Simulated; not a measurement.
All-electron atom: Se II in [Ar] 3d10 4s1 4p4 (not the ground configuration).

Calculated with a radial shooting solver on a logarithmic mesh with Libxc functionals: Dirac Kohn-Sham, Wu-Cohen GGA, spin-unpolarised, spherical densities, finite nucleus; open shells fill j = l - 1/2 first; Fermi nuclear charge, rms radius 4.14 fm.

Energy parts (hartree):
total: -2428.76941
kinetic: 2486.93971
electron-nucleus: -5851.22897
Hartree: 1022.55141
exchange-correlation: -87.03156

Orbitals (lengths in bohr, moments of r in powers of bohr; r(max) is where P^2 peaks):
orbital  occ.  eigenvalue (hartree)       <r^4>   r(max)      <r>   <1/r>  small-component weight
1s1/2       2             -459.7425  0.00001765  0.02880  0.04409   34.55                1.52e-02
2s1/2       2             -59.46173    0.003548   0.1646   0.1957   7.682                2.98e-03
2p1/2       2             -53.40820    0.002455   0.1295   0.1685   7.650                2.97e-03
2p3/2       4             -51.87323    0.002644   0.1327   0.1723   7.414                2.91e-03
3s1/2       2              -8.27516      0.2303   0.5024   0.5741   2.499                7.06e-04
3p1/2       2              -6.20401      0.2709   0.4946   0.5824   2.379                6.55e-04
3p3/2       4              -5.98780      0.2909   0.5032   0.5929   2.322                6.37e-04
3d3/2       4              -2.41233      0.5390   0.4506   0.6266   2.043                5.14e-04
3d5/2       6              -2.37934      0.5541   0.4534   0.6309   2.028                5.09e-04
4s1/2       1              -1.01843       18.46    1.485    1.730  0.7665                1.04e-04
4p1/2       2              -0.60225       40.55    1.713    2.062  0.6356                7.41e-05
4p3/2       2              -0.58518       43.41    1.744    2.098  0.6232                7.18e-05

The highest occupied level is 4p3/2 at -15.924 eV. The electron density at the nucleus is 3.97e+04 e/bohr^3. Summed over all electrons, <r^2> = 31.89 bohr^2, which gives a Langevin (diamagnetic) susceptibility term of -25.3 x 10^-6 cm^3/mol. The density falls to 0.001 e/bohr^3 at r = 3.94 bohr.

Cost: the calculation behind this took 0.15 s (wall time) on one thread (processor not recorded).
